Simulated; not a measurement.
The francium ion Fr2+ inside a hard spherical wall (all orbitals vanish at R), configuration held at [Hg] 6p5 and not refilled when levels cross. Calculated with a radial shooting solver on a logarithmic mesh with Libxc functionals: scalar-relativistic Kohn-Sham, r2SCAN, spin-unpolarised, spherical densities, finite nucleus; meta-GGA in the generalised Kohn-Sham scheme; Fermi nuclear charge, rms radius 5.6951 fm. Eigenvalues in eV, with the zero of energy where the potential of the charges vanishes at infinity; a dash marks a level that is unbound or too diffuse for the functional's potential to be trusted. A positive occupied level is held by the wall or, in an anion where self-interaction has pushed it up, behind a barrier. The pressure on the wall is -dE/dV.

R (bohr)  E (hartree)  kinetic (hartree)    e(5p)    e(5d)    e(6s)    e(6p)  e(7s, empty)  e(6d, empty)  pressure (GPa)
free      -24250.3454          27897.258  -162.85  -74.979  -44.586  -27.182       -10.825       -10.257               0
20        -24250.3454          27897.258  -162.85  -74.979  -44.586  -27.182       -10.825       -10.257        < 0.0001
15        -24250.3454          27897.258  -162.85  -74.979  -44.586  -27.182       -10.825       -10.257        < 0.0001
12        -24250.3454          27897.258  -162.85  -74.979  -44.586  -27.182       -10.824       -10.257        < 0.0001
10        -24250.3454          27897.258  -162.85  -74.979  -44.586  -27.182       -10.808       -10.252        < 0.0001
8         -24250.3454          27897.259  -162.85  -74.977  -44.585  -27.181       -10.638       -10.201         0.00167
7         -24250.3452          27897.262  -162.84  -74.969  -44.578  -27.174       -10.253       -10.073          0.0245
3.5       -24249.7664          27901.105  -156.99  -69.421  -39.929  -21.029        20.040         3.636             237
2.5       -24245.1795          27922.840  -139.11  -52.786  -19.396    7.648        109.54        49.253            4500
2         -24232.8189          27973.390  -113.05  -26.792   25.493   66.475        254.79        128.36           26700
1.5       -24178.7173          28163.611  -44.074   52.175   193.05   266.80        667.02        362.51          228000

Time and hardware: 11 timed runs behind this took 0.13 to 0.15 s of wall time each (median 0.14 s), on one thread (processor not recorded).
